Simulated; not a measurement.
Consider the substitution at a C–Si bond: `C[SiH](Cl)[SiH2][AlH2]` + CH₃NH₂ → dimethylamine + `[AlH2][SiH2][SiH2]Cl`.

Gas-phase electronic energies from the program, PBE0-D4/def2-TZVP geometries. CBS: MP2 limit from def2 TZ/QZ plus the TZ coupled-cluster correction, frozen cores. DFT in def2-TZVPP. B3LYP here is the variant with VWN-RPA as its local correlation; programs differ in this. Each species was taken in one conformer, which may not be the lowest. Close contacts that the SMILES don't draw, and that count in the energies: Al···Cl 2.52 Å in `C[SiH](Cl)[SiH2][AlH2]`; Cl···Al 2.53 Å in `[AlH2][SiH2][SiH2]Cl`.

`C[SiH](Cl)[SiH2][AlH2]`:

```xyz
13

C    -1.471    0.253    1.512
Si   -0.683   -0.831    0.220
Cl    1.310   -1.251    0.978
Si    0.014    0.201   -1.753
Al    2.218    0.431   -0.661
H    -2.502    0.470    1.219
H    -0.935    1.201    1.599
H    -1.483   -0.236    2.488
H    -1.297   -2.185    0.220
H    -0.147   -0.777   -2.866
H    -0.869    1.373   -2.016
H     3.479   -0.345   -1.229
H     2.367    1.696    0.290
```

CH₃NH₂:

Z-matrix (Å, degrees):
```
C
N 1 1.453
H 1 1.092 2 109.4
H 1 1.100 2 115.4 3 -121.6
H 1 1.092 2 109.4 3 116.8
H 2 1.012 1 110.6 3 62.6
H 2 1.012 1 110.6 3 -179.3
```

`CNC`:

Cartesian coordinates in Å:
```
C 0.999 0.627 -0.264
N 0.212 -0.582 -0.347
C -0.974 -0.534 0.475
H 1.851 0.565 -0.944
H 1.394 0.735 0.751
H 0.435 1.547 -0.497
H -0.044 -0.759 -1.310
H -0.685 -0.488 1.529
H -1.563 -1.444 0.334
H -1.625 0.334 0.274
```

`[AlH2][SiH2][SiH2]Cl`:

Z-matrix (Å, degrees):
```
Al
Cl 1 2.531
Si 1 2.475 2 85.1
H 1 1.586 2 100.5 3 -117.5
H 1 1.587 2 100.4 3 116.6
Si 2 2.160 1 89.8 3 -3.0
H 3 1.490 1 121.2 2 112.0
H 3 1.490 1 120.4 2 -105.9
H 6 1.484 2 102.8 1 127.3
H 6 1.484 2 102.9 1 -119.5
```

| level | ΔE (kJ/mol) | difference from CCSD(T)/CBS |
| --- | --- | --- |
| PBE-D4 | 76.6 | -1.7 |
| r2SCAN-D4 | 79.7 | 1.4 |
| ωB97M-V | 78.4 | 0.1 |
| r2SCAN | 78.7 | 0.4 |
| PBE0 | 74.9 | -3.4 |
| B3LYP | 70.3 | -8.0 |
| MP2/def2-TZVPP | 80.3 | 2.0 |
| HF/def2-QZVPP | 65.3 | -13.0 |
| SCS-MP2/def2-QZVPP | 76.3 | -2.0 |
| CCSD/CBS(def2) | 77.0 | -1.3 |
| CCSD(T)/CBS | 78.3 | 0 |

Largest T1 diagnostic among the species: 0.012.

The D4 term adds +4.6 kJ/mol with B3LYP and +2.9 kJ/mol with PBE0; it sums over pairs of atoms, weighted by their polarisabilities, and B3LYP, whose exchange is more repulsive, gets the larger term. In def2-TZVPP, CCSD(T) changes the Hartree–Fock value by +9.9 kJ/mol (the triples alone add +1.4 kJ/mol) and MP2 changes it by +14.9 kJ/mol.

CCSD(T)/CBS has its own doubt, a few kJ/mol and more with outer-core shells, so smaller differences from it don't rank the levels.

Wall-clock times of runs on species here (7 to 13 atoms): PBE-D4/def2-TZVPP single point (4 runs), 1.1 to 4.1 s each on 2 to 4 threads; r2SCAN-D4/def2-TZVPP single point (4 runs), 2.1 to 8 s each on 2 to 4 threads; B97M-V/def2-TZVPP single point (3 runs), 3.6 to 15 s each on 2 threads; MP2/def2-QZVPP single point (4 runs), 4.9 to 30 s each on 2 to 4 threads; PBE0-D4/def2-TZVP relaxation (4 runs), 4.4 to 33 s each on 2 to 4 threads; CCSD(T)/def2-TZVPP single point (4 runs), 7 s to 6.7 min each on 2 to 4 threads. They ran on Arm Neoverse V2 or Intel Xeon Platinum 8488C (where recorded). Some hosts were shared, and the program was a development build.
